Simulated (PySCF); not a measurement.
**Working out the ionisation energy of Rh²⁺**

Rh²⁺ [Kr] 4d7 (4F) → Rh³⁺ [Kr] 4d6 (5D). All numbers are calculated (PySCF 2.14, scalar relativity through the core potential, in aug-cc-pwCVDZ-PP with ECP28MDF (6s6p5d3f, 70 functions)). Frozen: 4s2 4p6. Energies in hartree (1 hartree = 27.21139 eV):

```
            part  Rh²⁺ (lower)  Rh³⁺ (upper)
             UHF   -108.564455   -107.487035
CCSD correlation     -0.151832     -0.109004
             (T)     -0.002368     -0.000977
```

What does Hartree-Fock give?

(-107.487035) − (-108.564455) = 1.077420 hartree = 29.318 eV.

What do CCSD and CCSD(T) give?

The CCSD correlation energies differ by 0.042828 hartree = 1.165 eV and the triples by 0.001391 hartree = 0.038 eV, so CCSD gives 30.483 eV and CCSD(T) 30.521 eV.

Reference: 31.06 eV (semi-empirical (NIST evaluation); NIST Atomic Spectra Database, ionization energies), between the lowest levels; spin-orbit coupling is absent from the calculation.

A double-zeta basis recovers only part of the correlation energy.

What remains against the reference includes basis incompleteness, the frozen core and higher excitations.
